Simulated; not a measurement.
Kinetic energies: the exact non-interacting value of the Kohn-Sham orbitals and orbital-free approximations, as 100 (|E| - |E exact|)/|E exact|, negative where the magnitude is too small. Species: K4+ [Ne] 3s2 3p3; Li+ [He]; S+ [Ne] 3s2 3p3; At2+ [Hg] 6p3; Cu [Ar] 3d10 4s1. Method: non-relativistic Kohn-Sham, LDA (Slater exchange, Perdew-Wang correlation), spin-polarised, spherical densities, point nucleus; computed with a radial shooting solver on a logarithmic mesh with Libxc functionals. Every spin shell is full or empty, so the densities are truly spherical. Functionals are evaluated on that one density, not self-consistently.

functional,K4+,Li+,S+,At2+,Cu
exact (hartree),592.051,7.05629,395.558,21254.0,1635.99
Thomas-Fermi,-7.05,-9.96,-7.27,-4.51,-6.46
von Weizsacker,-41.82,0.00,-39.32,-65.34,-50.14
TF + vW,+51.13,+90.04,+53.40,+30.15,+43.39
TF + vW/9,-0.59,+1.15,-0.53,-0.66,-0.92
LC94,+0.12,+0.76,+0.16,+0.03,-0.16
APBEK,+0.24,+0.66,+0.29,+0.06,-0.07
Perdew 92,-0.58,+1.17,-0.52,-0.66,-0.91
Thakkar,-0.14,+1.03,-0.05,-0.79,-0.59
Pearson,-1.46,-3.73,-1.55,-0.81,-1.36
LKT,+28.98,+60.44,+30.56,+15.55,+23.57
PG1,+23.38,+52.90,+24.74,+12.11,+18.66
DePristo-Kress,+0.04,+1.11,+0.06,-0.19,-0.24
Ernzerhof,-0.01,+4.67,+0.09,-0.46,-0.53

Timing: 5 timed runs behind this took 0.11 to 0.43 s of wall time each (median 0.18 s), on one thread (processor not recorded).
